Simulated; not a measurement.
Species: U VIII. Configuration: [Hg] 6p5.

All-electron calculation, scalar-relativistic Kohn-Sham, PBE, spin-polarised, spherical densities, finite nucleus; open shells are filled with parallel spins first (spin-orbit coupling, left out, can overturn this in heavy ions); Fermi nuclear charge, rms radius 5.8571 fm. Program: a radial shooting solver on a logarithmic mesh with Libxc functionals.

Energy parts (eV):
part                       energy
total                  -760595.40
kinetic                 893285.34
electron-nucleus      -1916408.87
Hartree                 275270.56
exchange-correlation    -12742.44

Orbitals (lengths in bohr, moments of r in powers of bohr; r(90%) holds 90 % of the orbital's charge):
| orbital | occ. | eigenvalue (eV) | r(90%) |
|---|---|---|---|
| 1s up | 1 | -116011.7 | 0.0253 |
| 1s down | 1 | -116011.6 | 0.0253 |
| 2s up | 1 | -21769.96 | 0.0896 |
| 2s down | 1 | -21769.93 | 0.0896 |
| 2p up | 3 | -18116.36 | 0.0874 |
| 2p down | 3 | -18116.31 | 0.0874 |
| 3s up | 1 | -5567.312 | 0.217 |
| 3s down | 1 | -5567.278 | 0.217 |
| 3p up | 3 | -4552.340 | 0.228 |
| 3p down | 3 | -4552.302 | 0.228 |
| 3d up | 5 | -3668.248 | 0.214 |
| 3d down | 5 | -3668.211 | 0.214 |
| 4s up | 1 | -1487.864 | 0.458 |
| 4s down | 1 | -1487.808 | 0.458 |
| 4p up | 3 | -1155.980 | 0.498 |
| 4p down | 3 | -1155.921 | 0.498 |
| 4d up | 5 | -820.8872 | 0.529 |
| 4d down | 5 | -820.8233 | 0.529 |
| 4f up | 7 | -465.8740 | 0.549 |
| 4f down | 7 | -465.8075 | 0.549 |
| 5s up | 1 | -401.4350 | 0.938 |
| 5s down | 1 | -401.2949 | 0.938 |
| 5p up | 3 | -298.1848 | 1.06 |
| 5p down | 3 | -298.0494 | 1.06 |
| 5d up | 5 | -188.5278 | 1.26 |
| 5d down | 5 | -188.3227 | 1.25 |
| 6s up | 1 | -129.2807 | 1.93 |
| 6s down | 1 | -128.3970 | 1.93 |
| 6p up | 3 | -100.0558 | 2.24 |
| 6p down | 2 | -99.0645 | 2.25 |

The highest occupied level is 6p down at -99.064 eV. Summed over all electrons, <r^2> = 36.68 bohr^2, which gives a Langevin (diamagnetic) susceptibility term of -29.1 x 10^-6 cm^3/mol.

Time and hardware: the calculation behind this took 0.38 s of wall time on one thread (processor not recorded).
